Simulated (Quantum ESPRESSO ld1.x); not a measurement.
Md68+, 33 electrons, occupied as [Ar] 3d10 4s2 4p3. Method: Dirac Kohn-Sham, relativistic LDA (MacDonald-Vosko exchange, VWN5 correlation), spin-unpolarised, spherical densities, point nucleus; open shells fill j = l - 1/2 first; computed with ld1.x of Quantum ESPRESSO 7.5.

Normalised radial functions P(r) = r R(r) (large component), r in bohr:

r           3p3/2   3d3/2   3d5/2
0.00144    0.0321  0.0011  0.0003
0.001831   0.0491  0.0018  0.0005
0.002309   0.0738  0.0029  0.0010
0.002935   0.1117  0.0050  0.0019
0.003701   0.1653  0.0084  0.0037
0.004705   0.2451  0.0145  0.0072
0.005934   0.3540  0.0247  0.0135
0.007543   0.5085  0.0429  0.0258
0.009513   0.7053  0.0731  0.0476
0.01209    0.9596  0.1261  0.0881
0.01537    1.2531  0.2149  0.1595
0.01939    1.5386  0.3534  0.2759
0.02465    1.7637  0.5757  0.4705
0.03108    1.8060  0.8911  0.7570
0.03951    1.5328  1.3352  1.1754
0.04983    0.8595  1.8608  1.6898
0.06335   -0.2489  2.4270  2.2709
0.07989   -1.5088  2.8551  2.7464
0.1016    -2.5835  2.9904  2.9588
0.1291    -2.9757  2.6845  2.7338
0.1628    -2.5600  2.0145  2.1129
0.207     -1.6204  1.1807  1.2802
0.261     -0.7468  0.5279  0.5933
0.3318    -0.2213  0.1572  0.1843
0.4185    -0.0416  0.0306  0.0377
0.532     -0.0039  0.0031  0.0040
0.6709    -0.0002  0.0002  0.0002
0.8529    0.0000  0.0000  0.0000

3p3/2: eigenvalue -9605.6 eV, 1 radial node at r = 0.0604 bohr, <r> = 0.136 bohr, 90 % of the charge inside 0.204 bohr. 3d3/2: eigenvalue -9034.8 eV, 0 radial nodes, <r> = 0.117 bohr, 90 % of the charge inside 0.180 bohr. 3d5/2: eigenvalue -8742.9 eV, 0 radial nodes, <r> = 0.122 bohr, 90 % of the charge inside 0.187 bohr.

Timing: the calculation behind this needed 0.64 s of wall time on one thread of Intel Xeon at 2.6 GHz. The host was shared, so the time is rough.
